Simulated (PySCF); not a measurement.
C₂H₉O₂Si₃ (doublet state).
SMILES with atom numbers: `[CH3:1][C:2](=[O:3])[SiH:4][O:5][SiH2:6][SiH3:7]` (hydrogens: H8, H9, H10 on C1; H11 on Si4; H12, H13 on Si6; H14, H15, H16 on Si7)

Structure used (GFN2-xTB), in Å, numbered top down from 1:
```xyz
16
C2H9O2Si3 angstrom
C      2.6769    0.5393    0.9140
C      1.3422    0.1461    0.3291
O      0.6260    0.9839   -0.2635
Si     0.7333   -1.5901    0.3604
O     -0.7032   -1.7860   -0.2976
Si    -1.8875   -0.9275   -1.1198
Si    -1.9876    1.2359   -0.3411
H      3.1167   -0.2767    1.4802
H      3.3580    0.8305    0.1146
H      2.5456    1.4067    1.5594
H      1.1008   -2.7678    1.1059
H     -3.0015   -1.8465   -0.8543
H     -1.4957   -1.1456   -2.5185
H     -1.5950    1.3959    1.0628
H     -3.4364    1.5620   -0.3349
H     -1.4001    2.2489   -1.2080
```

The hyperfine couplings belong to this conformer and change with its torsions.

Computed with PySCF, UKS B3LYP, pcH-1 on C H O Si, non-relativistic, mean-field spin-orbit, GIAO. One conformer (not necessarily the lowest) at the GFN2-xTB geometry, without solvent, vibrations or thermal averaging. The geometry wasn't refined by DFT: couplings that depend on bond lengths, twists or pyramidal angles can differ widely from those at the functional's own minimum, by a factor of two or more for some ions and for spin on atoms past the first row. No stability test was run, so a lower SCF solution isn't excluded.

(1) The isotropic 13C couplings are -11.2, -8.6 MHz. Assign them to C1; C2.

(2) Match the computed a_iso(17O) values -18.1, -13.5 MHz with the sites O3; O5.

(3) Match the computed a_iso(29Si) values -127.2, +2.4, -0.5 MHz with the sites Si4; Si6; Si7.

## Answers

(1) 
```tsv
site	a_iso (MHz)	ρ(0) (bohr⁻³)	position	distance from Si4 (Å)	spin population	largest |T| (MHz)
C1	-8.6	-0.0076	2 bonds from Si4	2.94	-0.01	0.6
C2	-11.2	-0.0099	1 bond from Si4	1.84	+0.08	16.7
```

(2) 
```tsv
site	a_iso (MHz)	ρ(0) (bohr⁻³)	position	distance from Si4 (Å)	spin population	largest |T| (MHz)
O3	-18.1	+0.0297	2 bonds from Si4	2.65	+0.22	76.7
O5	-13.5	+0.0221	1 bond from Si4	1.59	+0.05	27.7
```

(3) 
```json
{"site": "Si4", "a_iso (MHz)": "-127.2", "ρ(0) (bohr⁻³)": "+0.1442", "position": "largest spin population", "distance from Si4 (Å)": "0.00", "spin population": "+0.67", "largest |T| (MHz)": "127.9"}
{"site": "Si6", "a_iso (MHz)": "+2.4", "ρ(0) (bohr⁻³)": "-0.0027", "position": "2 bonds from Si4", "distance from Si4 (Å)": "3.08", "spin population": "-0.01", "largest |T| (MHz)": "0.5"}
{"site": "Si7", "a_iso (MHz)": "-0.5", "ρ(0) (bohr⁻³)": "+0.0006", "position": "3 bonds from Si4", "distance from Si4 (Å)": "3.99", "spin population": "0.00", "largest |T| (MHz)": "0.4"}
```

ρ(0) is the spin density at the nucleus and T the dipolar tensor; a_iso includes a spin–orbit part; entries for several nuclei are means. The largest Mulliken spin populations are on Si4 (+0.67), O3 (+0.22) and C2 (+0.08). The angles at Si4 add up to 358.2°, so it is nearly planar; its axial dipolar tensor and the negative coupling of its proton fit spin in a p orbital normal to that plane.

Class means assume fast exchange of nuclei equivalent by connectivity; if that motion is slow, each nucleus keeps its own coupling. The three 1H nuclei of mean +12.3 MHz run from 0.0 to 24.4 MHz in the frozen geometry. The 1H value of +3.8 MHz is a mean of couplings from 0.9 to 6.7 MHz in this one geometry, not an average over conformers.

The PySCF run behind this (16 atoms in its input) took 2.4 min on one thread of Arm Neoverse V1, with a peak memory of 1 GiB. The host was shared, so the time is rough.
